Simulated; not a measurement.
# C3H10AlNS: where a starting geometry ends

The starting geometry of this gas-phase singlet was optimised with GFN2-xTB.

```xyz
16

C    -0.3064    2.9637    0.1691
C     1.2888    1.3153   -1.3084
C     2.1457    0.5709   -0.6118
Al    0.9168   -0.1612    0.8274
N     2.2838   -1.3487    1.7904
S    -0.3957    1.3713   -0.7092
H     0.3784    2.8691    1.0090
H    -1.3070    3.1934    0.5193
H     0.0325    3.7279   -0.5227
H     1.4563    1.9027   -2.2048
H     3.1675    0.5539   -0.9978
H     0.6226    0.7348    2.0940
H    -0.0173   -1.3784    0.4746
H     2.6161   -2.0997    1.1925
H     3.0850   -0.8625    2.1819
H     1.7542   -1.7596    2.5510
```

Q: Predict what becomes of its bonds when it is optimised with B3LYP/def2-SVP.

A: A bond breaks, leaving `CS/C=[CH]\[AlH2-][NH3+]`. Contacts that open: Al4–S6 (2.54 → 3.29 Å).

The energy falls by 0.35 eV over 21 steps:

```tsv
step	E − E(last) (eV)
1	0.354
3	0.076
5	0.041
8	0.010
10	0.006
12	0.003
14	0.001
17	0.000
19	0.000
21	0.000
```

Final geometry (Å):

| atom | x (Å) | y (Å) | z (Å) |
| --- | --- | --- | --- |
| C | -0.5581 | 3.5211 | -0.2816 |
| C | 1.2210 | 1.4767 | -0.9576 |
| C | 1.8659 | 0.4907 | -0.3096 |
| Al | 0.9707 | -0.5368 | 1.1463 |
| N | 2.5839 | -1.7594 | 1.7196 |
| S | -0.5248 | 1.7425 | -0.6991 |
| H | -0.0289 | 3.7185 | 0.6619 |
| H | -1.6146 | 3.8054 | -0.1726 |
| H | -0.1126 | 4.1191 | -1.0917 |
| H | 1.6804 | 2.1205 | -1.7230 |
| H | 2.9113 | 0.3468 | -0.6351 |
| H | 0.7694 | 0.2179 | 2.5447 |
| H | -0.0414 | -1.7183 | 0.7656 |
| H | 2.8922 | -2.3723 | 0.9605 |
| H | 3.3962 | -1.2178 | 2.0260 |
| H | 2.3106 | -2.3616 | 2.5002 |

No frequencies were run, so the end isn't proven a minimum. Run with an electronic-structure code, 50 s on 4 threads of Arm Neoverse V1 (shared host).
